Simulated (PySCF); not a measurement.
**PBE0 on Po (polonium, neutral)**

Configuration: [Xe] 4f14 5d10 6s1 6p4 7s1, high-spin 5P determinant (an excited configuration). All numbers are calculated (PySCF 2.14, scalar relativity through the core potential, in aug-cc-pwCVDZ-PP with ECP60MDF).

| Quantity | Value |
| --- | --- |
| Total energy | -237.1841 hartree |
| One-electron energy | -407.9887 hartree |
| Hartree (Coulomb) energy | 188.9115 hartree |
| Exchange-correlation energy | -18.1068 hartree |
| ⟨S²⟩ | 6.0034 |
| ⟨L²⟩ | 2.052 |
| Sum of ⟨r⟩ | 37.02 bohr |
| Sum of ⟨r²⟩ | 90.18 bohr² |
| Traceless quadrupole moment −½Σ⟨3z² − r²⟩ along its main axis | -1.66 e·bohr² |

```
shell  electrons  mean orbital energy (eV)  spread (eV)  rms radius, mean of both spins (bohr)
 5s α          1                   -183.42            0                                  0.870
 5s β          1                   -182.92            0                                  0.870
 5p α          3                   -117.68        0.562                                  0.986
 5p β          3                   -117.28        0.367                                  0.986
 5d α          5                   -40.930        0.677                                   1.26
 5d β          5                   -40.211        0.429                                   1.26
 6s α          1                   -23.742            0                                   2.14
 6p α          3                   -10.731        1.013                                   2.81
 6p β          1                    -8.237            0                                   2.81
 7s α          1                    -2.403            0                                   5.56
```

Energies and moments cover only the electrons outside the core potential. Spin-orbit coupling is strong in this species (close to jj coupling), so the high-spin LS determinant is a model state, not a physical level. The outer electron is Rydberg-like, and this basis confines it to a smaller radius and binds it less than a complete one would.
